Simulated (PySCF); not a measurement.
Intended: C$_{2}$H$_{3}$O$_{2}$, doublet (typed; the unrestricted solution is spin-contaminated), geometry from GFN2-xTB, CCSD/3-21G in PySCF.

Input for PySCF:
```python
from pyscf import gto, scf, cc

mol = gto.M(
    atom='''
C 
C  1 1.425129
O  2 1.219212 1 125.312244
O  2 1.352083 3 121.587591 1 180.000000
H  1 1.073574 2 119.992190 3 180.000000
H  1 1.073347 5 120.752173 2 -180.000000
H  4 0.968870 2 109.641991 3 -0.000000
''',
    basis='3-21g',
    charge=0,
    spin=2,
    verbose=4,
)

mf = scf.UHF(mol)
mf.kernel()

mycc = cc.CCSD(mf)
mycc.kernel()
print('E(CCSD) = %.10f' % mycc.e_tot)
```

What the program printed (banner, timings and long lists left out):

```
Traceback (most recent call last):
  File "input.py", line 3, in <module>
  File "site-packages/pyscf/gto/mole.py", line 119, in M
  File "site-packages/pyscf/gto/mole.py", line 2604, in build
  File "site-packages/pyscf/gto/mole.py", line 2392, in nelec
RuntimeError: Electron number 31 and spin 2 are not consistent
Note mol.spin = 2S = Nalpha - Nbeta, not 2S+1
```

Question: Why isn't this the intended calculation, and what should change?

Answer: spin was given the multiplicity 2S+1, but PySCF reads 2S. The program stops before any SCF cycle: `RuntimeError: Electron number 31 and spin 2 are not consistent`. Mend: spin=1.
```diff
     charge=0,
-    spin=2,
+    spin=1,
 )
```
The mended run converges to -226.32777 Eh.
